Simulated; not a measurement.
All-electron atom: neutral darmstadtium in [Rn] 5f14 6d9 7s1 (a chosen configuration; the ground configuration is not known). Method: scalar-relativistic Kohn-Sham, BLYP, spin-polarised, spherical densities, finite nucleus; open shells are filled with parallel spins first (spin-orbit coupling, left out, can overturn this in heavy ions); Fermi nuclear charge, rms radius 6.05 fm (estimated from 0.836 A^(1/3) + 0.57 fm); computed with a radial shooting solver on a logarithmic mesh with Libxc functionals.

Unscreened Slater integrals over Kohn-Sham orbitals (hartree). They are taken over the spin-up orbitals.

integral      value
F0(6d,6d)   0.46816
F2(6d,6d)   0.24159
F4(6d,6d)   0.15912
F0(6d,7s)   0.38409
G2(6d,7s)   0.14109
F0(6d,6p)   0.55600
F2(6d,6p)   0.26015
G1(6d,6p)   0.28435
G3(6d,6p)   0.17800
F0(6d,5f)   0.60048
F2(6d,5f)   0.16711
F4(6d,5f)  0.081221
G1(6d,5f)  0.056903
G3(6d,5f)  0.050236
G5(6d,5f)  0.040254
F0(7s,7s)   0.34154
F0(7s,6p)   0.42117
G1(7s,6p)  0.044650
F0(7s,5f)   0.43991
G3(7s,5f)  0.016816
F0(6p,6p)   0.73088
F2(6p,6p)   0.39993
F0(6p,5f)   0.85760
F2(6p,5f)   0.34727
G2(6p,5f)   0.17146
G4(6p,5f)   0.13569
F0(5f,5f)    1.2001
F2(5f,5f)   0.61051
F4(5f,5f)   0.40648
F6(5f,5f)   0.30185

Derived for the open shells (J is the average intra-shell exchange parameter used in DFT+U). 6d: Racah B = F2/49 - 5 F4/441 = 0.003126 hartree, C = 35 F4/441 = 0.01263 hartree, C/B = 4.04, F4/F2 = 0.659, J = (F2 + F4)/14 = 0.02862 hartree.

The run behind this took 0.37 s on one thread (processor not recorded).
